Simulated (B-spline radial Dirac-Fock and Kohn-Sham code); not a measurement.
Z = 111 (roentgenium), transition energy 291 keV. Method: a Dirac-Hartree-Slater potential of the neutral atom with a Latter tail (no hole, which puts coefficients of high multipoles low close above an edge), finite nucleus with surface currents. Computed with an atomic code on a B-spline grid. Subshells that would emit electrons below 1 keV are left out.

Task: A pure transition shows α(K) = 8.86, L1/L2 = 5.11 and L1/L3 = 11.2. What is its multipolarity?
A. E3
B. E4
C. M4
D. E2
E. M1
F. M2
G. M3
H. E1

Result: F. For comparison, α(K), L1/L2, L1/L3 are E1 0.0468, 1.73, 4.38; E2 0.105, 0.219, 0.945; E3 0.190, 0.160, 1.02; E4 0.289, 0.136, 0.986; M1 4.80, 4.80, 530; M3 10.9, 4.06, 2.01; M4 12.7, 3.33, 0.811.
